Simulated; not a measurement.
Reactions of `FC([SiH3])[SiH2]Cl`.

Program: an electronic-structure code. Geometries: PBE0-D4/def2-TZVP. ΔE: electronic, gas phase. CBS: MP2 limit from def2 TZ/QZ plus the TZ coupled-cluster correction, frozen cores. This one scheme is used for every species. For Br, Ge outer-core shells are correlated without core-valence functions, which leaves a few kJ/mol of doubt a bond. Scalar relativity is left out up to krypton. One conformer a species, not always the lowest.

| reaction | MP2/CBS(def2) (kcal/mol) | HF/CBS(def2) (kcal/mol) | CCSD(T)/CBS(def2) (kcal/mol) |
| --- | --- | --- | --- |
| `FC([SiH3])[SiH2]Cl` + `[NH2][GeH]([OH])[SH]` → `[OH][GeH]([SiH3])[SH]` + `NC(F)[SiH2]Cl` | 5.9 | 5.9 | 4.7 |
| `FC([SiH3])[SiH2]Cl` + `N[Si](O)(O)F` → `O[Si](O)(F)N[SiH2]Cl` + `FC[SiH3]` | -19.6 | -22.6 | -19.1 |
| `FC([SiH3])[SiH2]Cl` + `[NH2][AlH][OH]` → `[NH2][Al]([OH])[SiH2]Cl` + `FC[SiH3]` | -2.2 | -4.3 | -3.6 |
| `FC([SiH3])[SiH2]Cl` + `N[SiH2][Al]([OH])[Cl]` → `[OH][Al]([Cl])[SiH2]Cl` + `N[SiH2]C(F)[SiH3]` | -2.8 | -3.1 | -2.7 |
| `FC([SiH3])[SiH2]Cl` + `O[SiH2]O[SiH2][SiH3]` → `FC([SiH3])[SiH2][SiH3]` + `O[SiH2]O[SiH2]Cl` | -5.7 | -4.5 | -5.5 |
| `FC([SiH3])[SiH2]Cl` + `OB[Si](F)(F)Cl` → `F[Si](F)(Cl)[SiH2]Cl` + `OBC(F)[SiH3]` | -6.8 | -7.3 | -6.8 |
| `FC([SiH3])[SiH2]Cl` + HBr → `FC([SiH3])Br` + `[SiH3]Cl` | 8.9 | 8.0 | 9.3 |
| `FC([SiH3])[SiH2]Cl` + NH₃ → `N[SiH2]C(F)[SiH3]` + HCl | 11.7 | 10.9 | 10.9 |
| `FC([SiH3])[SiH2]Cl` → `FC[SiH3]` + `[SiH]Cl` | 48.6 | 39.3 | 44.5 |
| `FC([SiH3])[SiH2]Cl` → `C[SiH2][SiH](F)Cl` | -65.1 | -62.3 | -63.1 |

Largest T1 diagnostic: 0.013, for `[SiH]Cl`.

Wall-clock times of runs on species here (2 to 14 atoms): PBE0-D4/def2-TZVP relaxation (25 runs), 0.65 s to 2.2 min each on 2 to 4 threads, plus one NVIDIA H100 GPU for 2 of the runs; PBE0-D4/def2-TZVP vibrational analysis (13 runs), 1.5 s to 2.3 min each on 2 to 4 threads. They ran on various AMD EPYC, Arm Neoverse and Intel Xeon processors (where recorded). Some hosts and some GPUs were shared, and the program was a development build.
